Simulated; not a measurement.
Reaction (formal exchange of groups at a Ge–C bond): `C[SiH2][CH2][GeH3]` + `OC1BN1` → `OC1N[B]1[GeH3]` + `C[SiH2]C`

Gas-phase electronic energies from the program, PBE0-D4/def2-TZVP geometries. CBS: MP2 limit from def2 TZ/QZ plus the TZ coupled-cluster correction, frozen cores. DFT in def2-TZVPP. For Ge outer-core shells are correlated without core-valence functions, which leaves a few kJ/mol of doubt a bond. Scalar relativity is left out up to krypton. Each species was taken in one conformer, which may not be the lowest.

Is it downhill or uphill in electronic energy at CCSD(T)/CBS, and by how much? (An estimate is asked.)

The calculation gave: Downhill: ΔE = -4.1 kcal/mol.

What do these levels give: B2PLYP, PBE, CCSD(T)/def2-TZVPP, HF/def2-QZVPP, MP2/def2-QZVPP, SCS-MP2/def2-QZVPP? (Best estimate.)

The calculation gave: B2PLYP -4.9, PBE -6.9, CCSD(T)/def2-TZVPP -4.4, HF/def2-QZVPP -3.3, MP2/def2-QZVPP -3.3, SCS-MP2/def2-QZVPP -3.4 kcal/mol.

Largest T1 diagnostic among the species: 0.013.

From PBE to PBE0 (25 % exact exchange), in def2-TZVPP and without D4, ΔE moves by +0.9 kcal/mol. The D4 term adds +1.3 kcal/mol with B3LYP and +0.7 kcal/mol with PBE0; it sums over pairs of atoms, weighted by their polarisabilities, and B3LYP, whose exchange is more repulsive, gets the larger term.

B3LYP here is the variant with VWN-RPA as its local correlation; programs differ in this.

Wall-clock times of runs on species here (8 to 14 atoms): PBE0-D4/def2-TZVPP single point (4 runs), 1.7 to 2.8 s each on 2 to 4 threads, plus one NVIDIA H100 GPU for one of the runs; PBE0-D4/def2-TZVP vibrational analysis (2 runs), 66 to 87 s each on 2 threads. They ran on AMD EPYC 7R13 or Arm Neoverse V2 (where recorded). Some hosts and some GPUs were shared, so the times are rough. The program was a development build.
